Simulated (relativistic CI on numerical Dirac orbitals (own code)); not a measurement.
**Energy levels of At LXXV**

Computed by Dirac-Coulomb-Breit CI, KLI orbitals optimised for each configuration, QED by a radiative potential, unscaled Slater integrals (own radial code, finite nucleus).

CI space (outside the closed core [Ne]): 3s, 3p, 3d, 4s, 4p, 4d, 4f, 5s, 5p, 5d, 5f, 5g, 6s, 6p, 6d, 7s, 7p. Levels of other configurations are missing.

The lowest level is 3s ²S1/2, with 100 % of that term; Hund's rules for 3s give ²S with J = 1/2, in agreement.

```csv
No.,Configuration,Term,J,E (eV),%,Landé g,jj configuration (%)
1,3s,²S,1/2,0.00,100,1.976,3s (100)
2,3p,²P°,1/2,200.25,100,0.639,3p1/2 (100)
3,3p,²P°,3/2,928.12,100,1.315,3p3/2 (100)
4,3d,²D,3/2,1149.73,100,0.780,3d3/2 (100)
5,3d,²D,5/2,1310.12,100,1.182,3d5/2 (100)
6,4s,²S,1/2,4576.69,100,1.988,4s (100)
7,4p,²P°,1/2,4658.97,100,0.651,4p1/2 (100)
8,4p,²P°,3/2,4957.17,100,1.323,4p3/2 (100)
9,4d,²D,3/2,5041.15,100,0.789,4d3/2 (100)
10,4d,²D,5/2,5110.43,100,1.190,4d5/2 (100)
11,4f,²F°,5/2,5153.22,100,0.847,4f5/2 (100)
12,4f,²F°,7/2,5183.84,100,1.134,4f7/2 (100)
13,5s,²S,1/2,6606.43,100,1.993,5s (100)
14,5p,²P°,1/2,6647.54,100,0.657,5p1/2 (100)
15,5p,²P°,3/2,6797.33,100,1.327,5p3/2 (100)
16,5d,²D,3/2,6838.39,100,0.793,5d3/2 (100)
17,5d,²D,5/2,6874.08,100,1.194,5d5/2 (100)
18,5f,²F°,5/2,6895.36,100,0.851,5f5/2 (100)
19,5f,²F°,7/2,6911.11,100,1.137,5f7/2 (100)
20,5g,²G,7/2,6914.02,100,0.883,5g7/2 (100)
21,5g,²G,9/2,6923.34,100,1.105,5g9/2 (100)
22,6s,²S,1/2,7678.70,100,1.996,6s (100)
23,6p,²P°,1/2,7702.05,100,0.660,6p1/2 (100)
24,6p,²P°,3/2,7787.55,100,1.329,6p3/2 (100)
25,6d,²D,3/2,7810.71,100,0.795,6d3/2 (100)
26,6d,²D,5/2,7831.39,100,1.196,6d5/2 (100)
27,7s,²S,1/2,8312.59,100,1.998,7s (100)
28,7p,²P°,1/2,8327.09,100,0.661,7p1/2 (100)
29,7p,²P°,3/2,8380.38,100,1.331,7p3/2 (100)
```

Energies count from the lowest computed level; ° marks odd parity. Filled j subshells are mostly left out of the jj labels.

The mean weight of the leading LS term, summed over parents, in these 29 levels is 100 %, and that of the leading jj configuration (from the same eigenvectors) 100 %.

At this charge energies of transitions that change n are usually good to better than 1 %, and those within a shell (Δn = 0) to a few per cent.

Cost: the calculation behind this took 0.79 s of wall time on one thread (processor not recorded).
